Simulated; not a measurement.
Consider the cleavage of the Sn–Al bond: `[CH3][AlH][SnH2][OH]` + `O[SiH3]` → `[OH][SnH2][O][SiH3]` + `[CH3][AlH2]`.

Isolated molecules relaxed with PBE0-D4/def2-TZVP; ΔE leaves out vibrations. CCSD(T)/CBS adds triple-zeta CCSD(T) − MP2 to the extrapolated MP2 energy (def2 sets, frozen cores). This one scheme is used for every species. DFT in def2-TZVPP. Elements past krypton have def2 core potentials. For Sn outer-core shells are correlated without core-valence functions, which leaves a few kJ/mol of doubt a bond. One conformer a species, not always the lowest.

```csv
level,ΔE (kcal/mol)
PBE0-D4,2.9
HF/def2-QZVPP,-4.6
```

What does CCSD(T)/CBS give? (Estimate.)

The calculation gave: -0.7 kcal/mol. The listed levels differ from it by 3.6, -3.9 kcal/mol.

Largest T1 diagnostic among the species: 0.014.

In def2-TZVPP, CCSD(T) changes the Hartree–Fock value by +2.9 kcal/mol (the triples alone add −0.0 kcal/mol) and MP2 changes it by +2.7 kcal/mol.

CCSD(T)/CBS has its own doubt, a few kJ/mol and more with outer-core shells, so smaller differences from it don't rank the levels.

Wall-clock times of runs on species here (6 to 11 atoms): PBE0-D4/def2-TZVPP single point (4 runs), 1 to 3.3 s each on 2 to 4 threads; CCSD(T)/def2-QZVPP single point, 6.2 min on 2 threads. They ran on Arm Neoverse V1 or Arm Neoverse V2 (where recorded). Some hosts were shared, so the times are rough. The program was a development build.
